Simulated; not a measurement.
Reactions of C4H5ClO, SMILES `CC=C=C(O)Cl`.

Calculated with an electronic-structure code (gas phase, PBE0-D4/def2-TZVP geometries, no zero-point term in ΔE). CCSD(T)/CBS is the MP2 limit (def2-TZVPP, def2-QZVPP) plus CCSD(T) − MP2 in def2-TZVPP, frozen cores. This one scheme is used for every species, atoms too. DFT in def2-TZVPP. B3LYP here is the variant with VWN-RPA as its local correlation; programs differ in this. No spin–orbit coupling; open shells (•) take unrestricted orbitals. Spin–orbit coupling would lower the free atoms: a little for C, Cl, O. Elements past krypton have def2 core potentials. For Y outer-core shells are correlated without core-valence functions, so the limit isn't a true one: a few kJ/mol of doubt a bond, and 10 to 20 or more in all where bonds break to atoms. One conformer a species, not always the lowest.

```json
{"reaction": "`CC=C=C(O)Cl` → `OC1=C(CCl)C1`", "B3LYP-D4 (kJ/mol)": "78", "B2PLYP (kJ/mol)": "74", "MP2/CBS(def2) (kJ/mol)": "59"}
{"reaction": "`CC=C=C(O)Cl` → `CC(=C=O)CCl`", "B3LYP-D4 (kJ/mol)": "-103", "B2PLYP (kJ/mol)": "-107", "MP2/CBS(def2) (kJ/mol)": "-108"}
{"reaction": "`CC=C=C(O)Cl` → `ClC1=CCOC1`", "B3LYP-D4 (kJ/mol)": "-67", "B2PLYP (kJ/mol)": "-71", "MP2/CBS(def2) (kJ/mol)": "-85"}
{"reaction": "`CC=C=C(O)Cl` + H₂ → `C=C=C(O)Cl` + CH₄", "B3LYP-D4 (kJ/mol)": "-58", "B2PLYP (kJ/mol)": "-60", "MP2/CBS(def2) (kJ/mol)": "-49"}
{"reaction": "`CC=C=C(O)Cl` + `[OH][Y]([OH])[OH]` → `C[O][Y]([OH])[OH]` + `C=C=C(O)Cl`", "B3LYP-D4 (kJ/mol)": "59", "B2PLYP (kJ/mol)": "62", "MP2/CBS(def2) (kJ/mol)": "77"}
{"reaction": "`CC=C=C(O)Cl` → `C=C(C)C(=O)Cl`", "B3LYP-D4 (kJ/mol)": "-148", "B2PLYP (kJ/mol)": "-150", "MP2/CBS(def2) (kJ/mol)": "-152"}
{"reaction": "`CC=C=C(O)Cl` + H₂ → `CC=C=CCl` + H₂O", "B3LYP-D4 (kJ/mol)": "-90", "B2PLYP (kJ/mol)": "-96", "MP2/CBS(def2) (kJ/mol)": "-98"}
{"reaction": "`CC=C=C(O)Cl` + `C1N[SiH2]1` → `CN1C[SiH2]1` + `C=C=C(O)Cl`", "B3LYP-D4 (kJ/mol)": "34", "B2PLYP (kJ/mol)": "38", "MP2/CBS(def2) (kJ/mol)": "43"}
{"reaction": "`CC=C=C(O)Cl` → `[CH2]` (triplet) + `C=C=C(O)Cl`", "B3LYP-D4 (kJ/mol)": "440", "B2PLYP (kJ/mol)": "440", "MP2/CBS(def2) (kJ/mol)": "464"}
{"reaction": "`CC=C=C(O)Cl` → 4 C• + Cl• + 5 H• + O•", "B3LYP-D4 (kJ/mol)": "4508", "B2PLYP (kJ/mol)": "4463", "MP2/CBS(def2) (kJ/mol)": "4619"}
```

Problem. Give the CCSD(T)/CBS values in the same order. (An estimate is asked.)

Solution. The calculation gave: 70, -100, -82, -55, 68, -148, -100, 40, 448, 4496 kJ/mol.

Largest T1 diagnostic: 0.014, for `[OH][Y]([OH])[OH]`.

Wall times of runs on species here (2 to 11 atoms): PBE0-D4/def2-TZVPP single point (15 runs), 0.05 to 3.5 s each on 2 to 4 threads; CCSD(T)/def2-QZVPP single point (4 runs), 0.15 to 5.5 s each on 2 threads; B3LYP-D4/def2-TZVPP single point (15 runs), 0.1 to 5.5 s each on 2 to 4 threads; PBE0-D4/def2-TZVP relaxation (15 runs), 0.15 to 51 s each on 2 to 4 threads; PBE0-D4/def2-TZVP vibrational analysis (10 runs), 0.15 s to 2.8 min each on 2 to 4 threads; CCSD(T)/def2-TZVPP single point (15 runs), 0.1 s to 4.7 min each on 2 to 4 threads. They ran on various AMD EPYC, Arm Neoverse and Intel Xeon processors (where recorded). Some hosts were shared with other jobs. The program was a development build.
